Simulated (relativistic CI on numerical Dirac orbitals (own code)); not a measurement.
Radial Dirac CI calculation of Fe13+.

Command:

```sh
python run_levels.py task.json out
```

Input:

```
atom Fe  Z=26  charge=13  electrons=13
nucleus A=56  rms_radius_fm=3.7377
hamiltonian dirac-coulomb  breit=on  qed=on  c_scale=1
orbitals kli  potential=per-configuration
slater_scale 1
correlation none
mixing on
grid step=0.0125 r_max=7.3
scf mixing=0.4 start=green max_iterations=71 tolerance=2e-08 node_fill=5
configurations
  [Ne] 3s2 3p
  [Ne] 3s 3p2
end
```

Output:

```
SCF 1: [Ne] 3s2 3p
 iter      energy (Ha)   residual   last orbital (Ha)
    1     -1184.215360   3.04e+00    -20.32631
    2     -1193.881337   1.69e+00    -17.11980
    3     -1197.160311   7.59e-02    -13.86260
    4     -1197.271377   3.91e-02    -13.83483
    5     -1197.244947   1.64e-03    -13.72668
    6     -1197.244126   7.10e-04    -13.72956
    7     -1197.243435   1.66e-05    -13.72862
    8     -1197.243425   7.99e-07    -13.72861
    9     -1197.243424   8.42e-08    -13.72861
   10     -1197.243424   3.26e-09    -13.72861
SCF 2: [Ne] 3s 3p2
 iter      energy (Ha)   residual   last orbital (Ha)
    1     -1182.539806   3.06e+00    -20.32631
    2     -1192.505600   1.70e+00    -17.09576
    3     -1195.866910   7.86e-02    -13.82360
    4     -1195.985749   4.26e-02    -13.81279
    5     -1195.955457   1.06e-03    -13.70726
    6     -1195.954956   5.21e-04    -13.70915
    7     -1195.954435   1.87e-05    -13.70849
    8     -1195.954424   1.09e-06    -13.70848
    9     -1195.954423   8.07e-08    -13.70847
   10     -1195.954423   2.30e-09    -13.70847
orbital energies (Ha): 1s -268.9061  2s -43.3838  2p1/2 -39.1834  2p3/2 -38.7312  3s -15.1002  3p1/2 -13.8123  3p3/2 -13.7286
configuration averages (Ha): Dirac-Coulomb, Breit, QED
  3s2 3p                       -1197.243424    0.442117    0.313353
  3s 3p2                       -1195.954423    0.442850    0.310699
levels: no., configuration, term, J, E (cm-1), weight
   1 3s2 3p                 2P*  1/2              0.0  1.00
   2 3s2 3p                 2P*  3/2          19368.8  1.00
   3 3s 3p2                 4P   1/2         204693.6  0.99
   4 3s 3p2                 4P   3/2         212393.6  1.00
   5 3s 3p2                 4P   5/2         222411.9  0.99
   6 3s 3p2                 2D   3/2         311749.3  0.99
   7 3s 3p2                 2D   5/2         313314.9  0.99
   8 3s 3p2                 2S   1/2         361614.5  0.89
   9 3s 3p2                 2P   1/2         396135.2  0.90
  10 3s 3p2                 2P   3/2         406477.5  0.99
lowest total energy -1196.546788 Ha
end: converged
```

Against the reference input this run has: node fill of the KLI weights 5. The reference run ends at -1196.639179 Ha with Breit and QED terms. The iteration limit was 71 against 150. This setting is bad on purpose; its numbers may not be properties of the ion.
